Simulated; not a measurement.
PBE against PBE0 for H9NSi3 (SMILES N[SiH2][SiH2][SiH3]), multiplicity 1. Each level is taken at its own relaxed geometries (where no basis is named, def2-TZVP; DFT functionals carry a dispersion term only where D3 is named).

The structure compared is the lowest at PBE0 among those that both levels reach and that pass the checks made (modes over 15 cm⁻¹, clear bonding, no singlet with degenerate open orbitals and, where defined, T1 under 0.022 for singlets or 0.03 for open shells and <S²> within 0.1 of the pure value). Its geometry at PBE0:

```xyz
13

N      2.6903     0.7099     0.1897
Si     1.1321     0.6882    -0.5479
Si    -0.3110    -0.6810     0.6907
Si    -2.4774    -0.6577    -0.1975
H      3.4745     1.0899    -0.3170
H      2.7741     0.9040     1.1746
H      0.4693     2.0228    -0.6960
H      1.2992     0.1466    -1.9242
H      0.1953    -2.0824     0.7228
H     -0.3727    -0.1913     2.1001
H     -3.3855    -1.5338     0.5913
H     -3.0253     0.7257    -0.1815
H     -2.4626    -1.1407    -1.6050
```
Charge 0, spin multiplicity 1.

| quantity | PBE | PBE0 | PBE − PBE0 |
|---|---|---|---|
| zwitterionic isomer [SiH2-][SiH2][NH2+][SiH3] (bonds: 2 H–N, 7 H–Si, 2 N–Si, 1 Si–Si) (C1) above N[SiH2][SiH2][SiH3] (C1) (kcal/mol) | 33.4 | 36.2 | -2.8 |
| mean N–H bond (Å) | 1.017 | 1.008 | +0.010 |
| mean N–Si bond (Å) | 1.741 | 1.724 | +0.016 |
| mean Si–H bond (Å) | 1.500 | 1.491 | +0.009 |
| mean Si–Si bond (Å) | 2.351 | 2.342 | +0.009 |
| highest mode (cm⁻¹) | 3563 | 3690 | -127 |
| harmonic zero-point energy (kcal/mol) | 51.48 | 53.12 | -1.64 |

Energy differences are electronic, without zero-point terms. The ab initio and DFT runs are restricted. Only some starts were tried; other isomers or loose complexes may lie lower. Modes are matched by rank, not by symmetry. 

PBE0 is itself an approximate functional, so these are differences between two approximations. Differences are taken before rounding.
Bonds are judged by distance (1.2 times the sum of covalent radii, 1.32 for bridging hydrogen, 1.5 where pieces are held stiffly; atoms across a flat four-ring of two O, N, S or halogen bridges, and doubly bridged s-block atoms, are not joined).
